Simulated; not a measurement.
CH₃FInNS (`C=[N][In]([F])[SH]`). Charge 0, multiplicity 1. In: def2 effective core potential. Geometry: relaxed with PBE0-D4/def2-TZVP. It is one conformer, not always the lowest.

```xyz
8

C     1.643   -0.827    0.505
N     0.457   -1.057    0.141
In   -0.707    0.610   -0.217
F     0.303    2.263    0.094
S    -2.936    0.928   -0.903
H     2.304   -1.683    0.708
H     2.102    0.161    0.646
H    -3.167   -0.394   -0.975
```

**Question.** What is the dipole moment at PBE/def2-TZVPP? (Estimate.)

**Answer.** The program gave: 2.18 D, with components (0.23, -2.17, 0.07) D in this frame, pointing from negative to positive charge.

**Question.** And with r2SCAN, B3LYP, ωB97M-V? (An estimate is asked.)

**Answer.** Computed: r2SCAN 2.24 D, B3LYP 2.17 D, ωB97M-V 2.02 D.

**Question.** Give the Mulliken charges with PBE, r2SCAN, B3LYP in def2-TZVPP. (An estimate is asked.)

**Answer.** Computed: 
```
atom    PBE  r2SCAN  B3LYP
  C1  -0.08    0.03  -0.10
  N2  -0.29   -0.39  -0.34
 In3   0.81    0.92   0.92
  F4  -0.45   -0.50  -0.50
  S5  -0.32   -0.33  -0.32
  H6   0.09    0.06   0.10
  H7   0.11    0.09   0.12
  H8   0.13    0.12   0.12
```

B3LYP here is the variant with VWN-RPA as its local correlation; programs differ in this.

Wall-clock times of runs on this molecule (8 atoms): PBE0-D4/def2-TZVPP single point, 2.9 s; B97M-V/def2-TZVPP single point, 9.5 s; wB97M-V/def2-TZVPP single point, 11 s; PBE0-D4/def2-TZVP relaxation, 56 s; PBE0-D4/def2-TZVP vibrational analysis, 2 min. They ran on 4 threads of Arm Neoverse V1. The hosts were shared, so the times are rough. The program was a development build.
